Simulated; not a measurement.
Results of a calculation; reference values are marked as such.
Task: The tennessine ion Ts2+ is in [Rn] 5f14 6d10 7s2 7p3. Level of theory: non-relativistic Kohn-Sham, PBE, spin-polarised, spherical densities, point nucleus (a radial shooting solver on a logarithmic mesh with Libxc functionals). Open shells are filled with parallel spins first. One electron is removed from 7p, 7s, 6p, 6d in turn, with full relaxation. Which removal costs least, and what does each cost?

Result: 7p 25.769 eV; 7s 31.823 eV; 6d 62.752 eV; 6p 115.91 eV. The 7p electron leaves first.

Run times: 5 timed runs behind this took 0.22 to 0.23 s of wall time each (median 0.22 s), on one thread (processor not recorded).
